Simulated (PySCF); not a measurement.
OSi, triplet, geometry from GFN2-xTB (the spin is typed, not shown lowest).

Here is a job for PySCF.
```python
from pyscf import gto, scf, mp

mol = gto.Mole()
mol.atom = '''
    Si   -0.00000000   -0.00000000   -0.55809941
    O     0.00000000    0.00000000    0.97667397
'''
mol.basis = '6-31g**'
mol.spin = 2
mol.verbose = 3
mol.build()

mf = scf.UHF(mol)
mf.kernel()

pt = mp.MP2(mf)
pt.kernel()
print('E(MP2) = %.10f' % pt.e_tot)
```

Task: What does this run give for the SCF-reference <S^2>, number of basis functions, SCF-reference Mulliken (on the basis functions themselves) charges in atom order, nuclear repulsion energy, total energy?

Result: 
```
Quantity                                                                                      Result
--------------------------------------------------------------------------------  ------------------
SCF-reference <S^2>                                                                            2.036
number of basis functions                                                                         32
SCF-reference Mulliken (on the basis functions themselves) charges in atom order  Si1 0.54, O2 -0.54
nuclear repulsion energy                                                                  38.6167 Eh
total energy                                                                          -363.875310 Ha
```

These values belong to the state on which the SCF converged, which isn't shown to be the lowest.
